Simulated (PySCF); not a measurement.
Computed shifts of a molecule C6H18OSi2, PBE0/pcSseg-1 in PySCF, GIAO, gas phase, atoms alike by connectivity averaged where their shifts nearly agree, in ppm (number of nuclei): ¹³C: 4.5 (6). ²⁹Si: 16.4 (2). ¹H: 0.41 (18). References: ¹³C against TMS (σ = 186.3 ppm); ²⁹Si against TMS (σ = 352.7 ppm); ¹⁷O against H2O (σ = 334.2 ppm); ¹H against TMS (σ = 31.56 ppm), references at their B3LYP-D3(BJ)/def2-TZVP geometries, non-relativistic. Geometry optimised at B3LYP-D3(BJ)/def2-SVP. Other conformers were not sampled.

Task: Pick the molecule that these values belong to.
A. C[Si](C)(C)C[Si](C)(C)O
B. CO[Si](C)(C)[Si](C)(C)C
C. C[SiH](C)CC[Si](C)(C)O
D. C[Si](C)(C)O[Si](C)(C)C

Result: D, C[Si](C)(C)O[Si](C)(C)C
